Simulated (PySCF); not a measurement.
# Ionisation energy of Cf⁷⁶⁺ by level of theory

Cf⁷⁶⁺ [Ar] 3d4 [3d3/2^4, M_J = 0] → Cf⁷⁷⁺ [Ar] 3d3 [3d3/2^3, M_J = 3/2], as a difference of total energies. All numbers are calculated (PySCF 2.14, the two-component X2C-1e Hamiltonian, in an even-tempered Gaussian basis (15 s from 30 bohr⁻², ratio 2.8; 13 p from 39 bohr⁻², ratio 2.8; 8 d from 39 bohr⁻², ratio 2.8; 3 f from 120 bohr⁻², ratio 3)). Correlated levels: [Ne] frozen; the 72 highest virtual spinors dropped. "Screened" scales the spin-orbit matrix elements by Boettger's factors to mimic the two-electron term; Breit and QED terms are absent.

```
                    method  ionisation energy (eV)
           GHF (spin-free)                  9997.8
          GMP2 (spin-free)                  9997.9
 GHF (screened spin-orbit)                 10146.6
GMP2 (screened spin-orbit)                 10147.5
```

Breit and QED terms and the two-electron picture change are absent.

The spin-free rows relax to the high-spin LS determinant and lack the spin-orbit shift.

The labels give the starting determinants; with spin-orbit coupling the two ends relaxed to ⟨J²⟩ = 0.00, ⟨L²⟩ = 2.62, ⟨S²⟩ = 2.62 and ⟨J²⟩ = 3.75, ⟨L²⟩ = 7.55, ⟨S²⟩ = 2.19.

For comparison: 10140 ± 110 eV (theoretical estimate listed by NIST; NIST Atomic Spectra Database, ionization energies).
